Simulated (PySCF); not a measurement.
# Structure elucidation problem

Molecular formula: C3H10N2O2Si3. Simulated spectra:

¹H NMR (500 MHz, computed): δ 7.33 (m, 1H), 7.28 (m, 1H), 7.05 (m, 1H), 5.39 (s, 2H), 5.02 (s, 2H), 4.25 (s, 3H).

¹³C{¹H} NMR (computed): δ 130.9 (CH), 128.5 (CH), 113.1 (CH).

[PySCF 2.14: geometry from PBE0-D3(BJ)/def2-SVP; GIAO KT3/pcSseg-1 shieldings; averaged over atoms made equivalent by symmetry, fast rotation or ring inversion; one conformer; gas phase; non-relativistic Hamiltonian]

Referencing at the same level of theory: ¹H (σ = 31.32 ppm), ¹³C (σ = 182.31 ppm) vs TMS.

What is the structure?

## Answers


Rings plus π bonds: 3 (1 ring in the answer). 3 carbon signals for 3 carbons: no two carbons are equivalent. Carbon types of the structure: 3 × CH, leaving 7 H on heteroatoms. δC 130.9: aromatic CH between two ring heteroatoms. δC 128.5, 113.1: aromatic CH next to a ring nitrogen. δH 7.33: hydrogen on an aromatic CH between two ring heteroatoms; aromatic region. δH 7.28, 7.05: hydrogen on an aromatic CH next to a ring nitrogen; ring-current deshielding. δH 5.39: hydrogen on a silicon bonded to N, O. δH 5.02: hydrogen on a silicon bonded to 2 O. δH 4.25: hydrogen on a silicon bonded to O.

Structure: SMILES [SiH3]O[SiH2]O[SiH2]n1ccnc1.

This is the structure that produced the data.

Shifts are as computed, not scaled to solution data. Of 1211 compounds with measured shifts, 218 miss one by over three times the rms of a fit or turn the order of signals round; such compounds aren't used in these exercises. Multiplicities follow the n + 1 count of equivalent neighbours, as no J values were calculated; m marks all less simple cases, F and P coupling included.

Cost: the KT3/pcSseg-1 NMR shielding run behind this (20 atoms in its input) took 80 s of wall time on one thread (processor not recorded).
